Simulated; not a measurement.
Kinetic energies: the exact non-interacting value of the Kohn-Sham orbitals and orbital-free approximations, as 100 (|E| - |E exact|)/|E exact|, negative where the magnitude is too small. Species: Fr [Rn] 7s1; Kr [Kr]; No [Rn] 5f14 7s2. Calculated with a radial shooting solver on a logarithmic mesh with Libxc functionals: non-relativistic Kohn-Sham, LDA (Slater exchange, Perdew-Wang correlation), spin-polarised, spherical densities, point nucleus. Every spin shell is full or empty, so the densities are truly spherical. Functionals are evaluated on that one density, not self-consistently.

| functional | Fr | Kr | No |
|---|---|---|---|
| exact (hartree) | 22463.6 | 2747.81 | 32775.1 |
| Thomas-Fermi | -4.48 | -5.88 | -4.26 |
| von Weizsacker | -65.61 | -53.72 | -67.41 |
| TF + vW | +29.91 | +40.40 | +28.33 |
| TF + vW/9 | -0.66 | -0.73 | -0.64 |
| LC94 | +0.04 | +0.03 | +0.04 |
| APBEK | +0.06 | +0.10 | +0.05 |
| revAPBEK | +0.19 | +0.32 | +0.17 |
| Perdew 92 | -0.65 | -0.72 | -0.63 |
| Thakkar | -0.79 | -0.49 | -0.84 |
| Pearson | -0.80 | -1.07 | -0.76 |
| LKT | +15.41 | +21.72 | +14.52 |
| PG1 | +12.00 | +17.15 | +11.29 |
| DePristo-Kress | -0.19 | -0.09 | -0.20 |

Run times: 3 timed runs behind this needed 0.26 to 0.5 s of wall time each, on one thread (processor not recorded).
